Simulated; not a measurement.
bromotrifluoromethane cation (CBrF3), SMILES FC(F)(F)Br (connectivity only; charge and spin as stated), charge +1, multiplicity 2.

Coordinates come from a B3LYP-D3(BJ)/def2-SVP optimisation. The spin state was assumed, not searched.

Two levels are set side by side: PBE/def2-SVPD and PBE0/def2-SVPD. Energy differences of separate SCF runs at the same geometry; the states with an electron removed or added have multiplicity 3 and 1. Differences are taken from unrounded values.

```csv
quantity,PBE0,PBE,PBE minus PBE0
vertical ionisation energy (eV),18.18,18.09,-0.09
vertical electron affinity (eV),10.26,10.23,-0.03
```

Here PBE gives about what the other level gives.
